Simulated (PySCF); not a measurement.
Choosing a molecule for a target property.

Each SMILES stands for a single optimised conformer of the isolated species (atoms past krypton carry core potentials, spin–orbit coupling is left out). Electronic properties by PySCF.

The conformers computed, where there is a choice (atom-mapped SMILES and torsion angles):
- `[H]/[N:1]=[CH:2]\[CH:3]=[CH:4]\[F:5]`: N1–C2–C3–C4 180°
- `[F:1][CH2:2][C@H:3]1[CH:4]=[N:5]1`: F1–C2–C3–C4 80°
- `[SiH3:1][O:2][SiH2:3][Cl:4]`: Si1–O2–Si3–Cl4 10°
- `[N:1]#[C:2][CH2:3][CH2:4][F:5]`: C2–C3–C4–F5 180°

The conformers of `C[CH2][GeH]1[CH2]CC[CH2]1` aren't listed.

**Question.** Wanted: electronic spatial extent ⟨r²⟩ about the centre of nuclear charge above 800 bohr² (CAM-B3LYP/def2-SVPD) and lowest singlet excitation below 5.1 eV (TDDFT CAM-B3LYP/def2-SVPD), at PBE0-D3(BJ)/def2-SVP geometries. Which candidate meets both?
A. `ClC=C1C=CC=C1`
B. `C1COCCO1`
C. `FC[C@H]1C=N1`
D. `[H]/N=C\C=C\F`

**Answer.** A. Computed values:
```csv
species,electronic spatial extent ⟨r²⟩ about the centre of nuclear charge,lowest singlet excitation
FC[C@H]1C=N1,398 bohr²,5.23 eV
C1COCCO1,496 bohr²,7.01 eV
[H]/N=C\C=C\F,528 bohr²,4.98 eV
ClC=C1C=CC=C1,1006 bohr²,3.40 eV
```

**Question.** Wanted: vertical ionisation energy between 9.4 eV and 9.8 eV (ΔSCF CAM-B3LYP/def2-SVPD) and static isotropic polarisability above 80 au (CAM-B3LYP/def2-SVPD), at PBE0-D3(BJ)/def2-SVP geometries. Which candidate meets both?
A. `C1COCCO1`
B. `N#CCCF`
C. `[CH2]1CC[CH2][GeH]1[CH2]C`
D. `[SiH3]O[SiH2]Cl`
E. `[H]/N=C\C=C\F`

**Answer.** C. Computed values:
```csv
species,vertical ionisation energy,static isotropic polarisability
C1COCCO1,9.34 eV,55.3 au
[CH2]1CC[CH2][GeH]1[CH2]C,9.56 eV,100.3 au
[H]/N=C\C=C\F,10.09 eV,48.5 au
[SiH3]O[SiH2]Cl,11.03 eV,68.5 au
N#CCCF,12.37 eV,41.2 au
```

**Question.** Wanted: HOMO energy between -10 eV and -8.7 eV (CAM-B3LYP/def2-SVPD) and lowest triplet excitation (Tamm–Dancoff) above 6.6 eV (TDA CAM-B3LYP/def2-SVPD), at PBE0-D3(BJ)/def2-SVP geometries. Which candidate meets both?
A. `FC[C@H]1C=N1`
B. `C[CH2][GeH]1[CH2]CC[CH2]1`
C. `C(CC#N)F`
D. `[O+]#[C-]->[Au][N]=C=S`
E. `C1COCCO1`

**Answer.** B. Computed values:
| species | HOMO energy | lowest triplet excitation (Tamm–Dancoff) |
| --- | --- | --- |
| C(CC#N)F | -11.17 eV | 6.28 eV |
| FC[C@H]1C=N1 | -9.70 eV | 4.49 eV |
| C[CH2][GeH]1[CH2]CC[CH2]1 | -8.90 eV | 7.18 eV |
| C1COCCO1 | -8.47 eV | 6.82 eV |
| [O+]#[C-]->[Au][N]=C=S | -7.97 eV | 3.59 eV |

**Question.** Wanted: dipole moment below 0.5 D (CAM-B3LYP/def2-SVPD) and HOMO–LUMO gap below 10.4 eV (CAM-B3LYP/def2-SVPD), at PBE0-D3(BJ)/def2-SVP geometries. Which candidate meets both?
A. `C1COCCO1`
B. `N#CCCF`
C. `[SiH3]O[SiH2]Cl`
D. `[O+]#[C-]->[Au][N]=C=S`

**Answer.** A. Computed values:
```
               species  dipole moment  HOMO–LUMO gap
              C1COCCO1         0.00 D        9.88 eV
       [SiH3]O[SiH2]Cl         1.01 D       10.86 eV
                N#CCCF         2.14 D       12.10 eV
[O+]#[C-]->[Au][N]=C=S         6.32 D        6.20 eV
```

Time and hardware: 8 timed runs behind this (TDDFT CAM-B3LYP/def2-SVPD; inputs of 6 to 21 atoms) took 28 s to 14 min of wall time each (median 49 s), on one thread of Arm Neoverse N1 or Intel Xeon 6975P-C (where recorded). Some hosts were shared, so the times are rough.
